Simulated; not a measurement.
One change: `CB/C=C/[SiH3]` becomes `CB/C=C/Cl`.

PBE0-D4/def2-TZVP geometries, multiplicity 1. Each molecule was computed in one conformer, which needn't be the lowest.

```json
{"property": "size of the dipole moment (B3LYP/def2-TZVPP) / D", "`CB/C=C/[SiH3]`": "0.55"}
{"property": "LUMO energy (ωB97M-V/def2-TZVPP) / eV", "`CB/C=C/[SiH3]`": "-0.02"}
{"property": "LUMO energy (PBE/def2-TZVPP) / eV", "`CB/C=C/[SiH3]`": "-2.97"}
{"property": "size of the dipole moment (PBE/def2-TZVPP) / D", "`CB/C=C/[SiH3]`": "0.61"}
{"property": "HOMO energy (B3LYP/def2-TZVPP) / eV", "`CB/C=C/[SiH3]`": "-7.96"}
{"property": "HOMO–LUMO gap (PBE0/def2-TZVPP) / eV", "`CB/C=C/[SiH3]`": "6.16"}
```

Question: Give the same properties after the change, and the shifts. (Estimate.)

Answer: The calculation gave: 
| property | `CB/C=C/Cl` | shift |
| --- | --- | --- |
| size of the dipole moment (B3LYP/def2-TZVPP) / D | 0.79 | 0.24 |
| LUMO energy (ωB97M-V/def2-TZVPP) / eV | 0.07 | 0.09 |
| LUMO energy (PBE/def2-TZVPP) / eV | -2.87 | 0.10 |
| size of the dipole moment (PBE/def2-TZVPP) / D | 0.77 | 0.16 |
| HOMO energy (B3LYP/def2-TZVPP) / eV | -7.66 | 0.30 |
| HOMO–LUMO gap (PBE0/def2-TZVPP) / eV | 5.94 | -0.22 |

With PBE0 the HOMO rises by 0.30 eV and the LUMO rises by 0.08 eV, so the gap narrows by about 0.22 eV. PBE moves the HOMO by 0.29 eV and ωB97M-V by 0.36 eV. Dipoles are sizes alone; their direction can turn.

B3LYP here is the variant with VWN-RPA as its local correlation; programs differ in this.

Positive LUMOs are unbound, so they and the gaps depend on the basis.

Wall-clock times of runs on species here (11 to 14 atoms): PBE0-D4/def2-TZVPP single point (2 runs), 2 to 6 s each; wB97M-V/def2-TZVPP single point (2 runs), 6.5 to 20 s each; PBE0-D4/def2-TZVP relaxation (2 runs), 15 to 59 s each. They ran on 4 threads of Arm Neoverse V1 or Intel Xeon Platinum 8581C. The hosts were shared, so the times are rough. The program was a development build.
